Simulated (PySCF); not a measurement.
BBr$_{2}$, doublet, at a GFN2-xTB geometry.

Here is a job for PySCF.
```python
from pyscf import gto, scf, dft

mol = gto.Mole()
mol.atom = '''
    Br   -1.63757191   -0.08958501    0.00510133
    B    -0.01549352    0.82472876   -0.03127262
    Br    1.63978527   -0.02823338   -0.00063381
'''
mol.basis = '6-31g'
mol.spin = 1
mol.verbose = 4
mol.build()

mf = dft.UKS(mol)
mf.xc = 'm062x'
mf.kernel()
```

Task: What is the computed Mulliken (on the basis functions themselves) charges in atom order (M062X/6-31G run with PySCF)?

Result: Br1 0.06, B2 -0.12, Br3 0.06

Task: Estimate the <S^2> that M062X/6-31G returns for this input.

Result: 0.756

Task: What is the computed number of basis functions (M062X/6-31G)?

Result: 63

Task: What dipole moment does M062X/6-31G give?

Result: 0.03 D

These values belong to the state on which the SCF converged, which isn't shown to be the lowest.
